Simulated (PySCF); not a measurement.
## Removing the step error of a finite difference

System: CH$_{5}$BeN as the molecule CH$_3$–Be–NH$_2$, singlet, at a GFN2-xTB geometry (such geometries of metal compounds can be far from the true shape). Level: PBE/def2-SVP, polarisability run with PySCF. Sums are taken with unrounded values, so a last digit can differ.

The z axis is that of the input frame and lies oblique to the C–Be–N line. Second differences of the energy in a field along z gave a polarisability along z of 35.099 bohr³ at step 0.005 and 35.337 bohr³ at step 0.02 (atomic units).

Q: Extrapolate to zero step.

A: The leading error of a symmetric difference goes as h², so A(h) = A0 + c h². Then c = (35.337 - (35.099))/(0.02² - 0.005²) = 636 (atomic units) and A0 = 35.099 - c × 0.005² = 35.083 bohr³. The analytic value from the same program and level is 35.084 bohr³: the smaller step missed it by 0.016, the extrapolation by 0.000.
